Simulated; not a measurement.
Reactions of CH₅FSSi, SMILES `FC[SiH2]S`.

Calculated with an electronic-structure code (gas phase, PBE0-D4/def2-TZVP geometries, no zero-point term in ΔE). CCSD(T)/CBS is the MP2 limit (def2-TZVPP, def2-QZVPP) plus CCSD(T) − MP2 in def2-TZVPP, frozen cores. This one scheme is used for every species. def2 core potentials past Kr. For Ga, Se, Sn, Te outer-core shells are correlated without core-valence functions, which leaves a few kJ/mol of doubt a bond. Scalar relativity is left out up to krypton. One conformer a species, not always the lowest.

```json
{"reaction": "`FC[SiH2]S` + `BC` → `BC[SiH2]CF` + H₂S", "CCSD(T)/CBS(def2) (kJ/mol)": "42"}
{"reaction": "`FC[SiH2]S` + `[SnH4]` → `FC[SiH2][SnH3]` + H₂S", "CCSD(T)/CBS(def2) (kJ/mol)": "?"}
{"reaction": "`FC[SiH2]S` + H₂O → `OCF` + `[SiH3]S`", "CCSD(T)/CBS(def2) (kJ/mol)": "?"}
{"reaction": "`FC[SiH2]S` + `OCS` → `SCO[SiH2]S` + `CF`", "CCSD(T)/CBS(def2) (kJ/mol)": "-127"}
{"reaction": "`FC[SiH2]S` + `CNC` → `CN(C)[SiH2]S` + `CF`", "CCSD(T)/CBS(def2) (kJ/mol)": "?"}
{"reaction": "`FC[SiH2]S` + H₂Te → `S[SiH2][TeH]` + `CF`", "CCSD(T)/CBS(def2) (kJ/mol)": "-82"}
{"reaction": "`FC[SiH2]S` + `OCS` → `OCS[SiH2]S` + `CF`", "CCSD(T)/CBS(def2) (kJ/mol)": "-95"}
{"reaction": "`FC[SiH2]S` + `[OH][GaH][OH]` → `[OH][Ga]([OH])[CH2]F` + `[SiH3]S`", "CCSD(T)/CBS(def2) (kJ/mol)": "9"}
{"reaction": "`FC[SiH2]S` + `C[SeH]` → `C[Se][SiH2]S` + `CF`", "CCSD(T)/CBS(def2) (kJ/mol)": "-91"}
{"reaction": "`FC[SiH2]S` + CH₃SH → `FC[SiH2]CS` + H₂S", "CCSD(T)/CBS(def2) (kJ/mol)": "59"}
```

Q: Fill in the missing values. (Estimate.)

A: Computed: `FC[SiH2]S` + `[SnH4]` → `FC[SiH2][SnH3]` + H₂S: +28.2 kJ/mol; `FC[SiH2]S` + H₂O → `OCF` + `[SiH3]S`: +32.3 kJ/mol; `FC[SiH2]S` + `CNC` → `CN(C)[SiH2]S` + `CF`: -80.5 kJ/mol.

Largest T1 diagnostic: 0.015, for `[OH][GaH][OH]`.

Wall-clock times of runs on species here (3 to 14 atoms): PBE0-D4/def2-TZVPP single point (23 runs), 0.2 to 4.8 s each; PBE0-D4/def2-TZVP relaxation (23 runs), 0.6 s to 2.9 min each; CCSD(T)/def2-TZVPP single point (23 runs), 0.3 s to 14 min each; PBE0-D4/def2-TZVP vibrational analysis (16 runs), 0.8 s to 2.5 min each. They ran on 2 to 4 threads of various AMD EPYC, Arm Neoverse and Intel Xeon processors (where recorded). Some hosts were shared, so the times are rough. The program was a development build.
